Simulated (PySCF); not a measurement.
A series of related compounds: SMILES N#Cc1cccc(F)p1, C₆H₃FNP; SMILES CCc1ccccp1, C₇H₉P; `InChI=1S/C5H4FP/c6-5-3-1-2-4-7-5/h1-4H`; `InChI=1S/C8H13PSi/c1-10(2,3)8-6-4-5-7-9-8/h4-7H,1-3H3`; `InChI=1S/C6H5OP/c7-5-6-3-1-2-4-8-6/h1-5H`; `C1=C(OC)P=CC=C1`, C₆H₇OP; `Fc1cccc(F)p1`, C₅H₃F₂P; SMILES C1C(c2cccc(F)p2)C1, C₈H₈FP; `O(C)c1cccc(F)p1`, C₆H₆FOP; SMILES Clc1ccccp1, C₅H₄ClP; `Cc1ccccp1`, C₆H₇P; `C(c1cccc(F)p1)(F)(F)F`, C₆H₃F₄P.

PySCF calculation with geometry: GFN2-xTB and PBE0/pcSseg-1 with gauge-including orbitals; one computed conformer, no solvent, non-relativistic, averaged over atoms made equivalent by symmetry, fast rotation or ring inversion.

δ = σ(ref) − σ, references computed at the same level: 31P (318.38 ppm) vs H3PO4.

Question: How does the 31P shift change along the series?

Answer: 
| compound | change | δ (ppm) | HOMO–LUMO gap (eV) |
| --- | --- | --- | --- |
| N#Cc1cccc(F)p1 | H replaced by CN | 210.7 | 5.19 |
| CCc1ccccp1 | F replaced by C2H5 | 227.5 | 5.55 |
| Fc1ccccp1 | base | 179.8 | 5.54 |
| C[Si](C)(C)c1ccccp1 | F replaced by SiMe3 | 262.1 | 5.51 |
| O=Cc1ccccp1 | F replaced by CHO | 276.5 | 5.12 |
| COc1ccccp1 | F replaced by OCH3 | 149.7 | 5.32 |
| Fc1cccc(F)p1 | H replaced by F | 132.1 | 5.55 |
| Fc1cccc(C2CC2)p1 | H replaced by cPr | 155.7 | 5.31 |
| COc1cccc(F)p1 | H replaced by OCH3 | 104.4 | 5.42 |
| Clc1ccccp1 | F replaced by Cl | 229.2 | 5.37 |
| Cc1ccccp1 | F replaced by CH3 | 227.6 | 5.61 |
| Fc1cccc(C(F)(F)F)p1 | H replaced by CF3 | 177.4 | 5.41 |

Run times: 12 timed runs behind this (PBE0/pcSseg-1 NMR shielding; inputs of 11 to 23 atoms) took 16 to 73 s of wall time each (median 35 s), on one thread of various Arm Neoverse and Intel Xeon processors (where recorded). Some hosts were shared with other jobs.
